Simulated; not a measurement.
Species: neutral nobelium. Configuration: [Rn] 5f14 7s2.

Method: scalar-relativistic Kohn-Sham, PBE, spin-unpolarised, spherical densities, finite nucleus; Fermi nuclear charge, rms radius 5.9 fm (estimated from 0.836 A^(1/3) + 0.57 fm); computed with a radial shooting solver on a logarithmic mesh with Libxc functionals.

Energy parts (eV):
part                       energy
total                  -994349.05
kinetic                1228765.15
electron-nucleus      -2572473.71
Hartree                 364912.85
exchange-correlation    -15553.34

Orbitals (lengths in bohr, moments of r in powers of bohr; <r^-3> diverges for s and p1/2):
| orbital | occ. | eigenvalue (eV) | <r^-3> |
|---|---|---|---|
| 1s | 2 | -149938.0 | - |
| 2s | 2 | -29212.54 | - |
| 2p | 6 | -23256.10 | 74720 |
| 3s | 2 | -7607.097 | - |
| 3p | 6 | -5991.164 | 18890 |
| 3d | 10 | -4807.525 | 1885 |
| 4s | 2 | -2046.092 | - |
| 4p | 6 | -1520.626 | 5241 |
| 4d | 10 | -1069.465 | 486.3 |
| 4f | 14 | -619.1130 | 112.7 |
| 5s | 2 | -471.9116 | - |
| 5p | 6 | -302.4368 | 1375 |
| 5d | 10 | -146.5807 | 107.5 |
| 5f | 14 | -5.8256 | 13.12 |
| 6s | 2 | -63.6491 | - |
| 6p | 6 | -25.6416 | 193.6 |
| 7s | 2 | -4.1150 | - |
| 7p | 0 | -0.7976 | 6.850 |

The highest occupied level is 7s at -4.115 eV. Summed over all electrons, <r^2> = 84.89 bohr^2, which gives a Langevin (diamagnetic) susceptibility term of -67.2 x 10^-6 cm^3/mol. The electron density at the nucleus is 1.637e+07 e/bohr^3 (large components only).

Timing: the run behind this took 0.22 s (wall time) on one thread (processor not recorded).
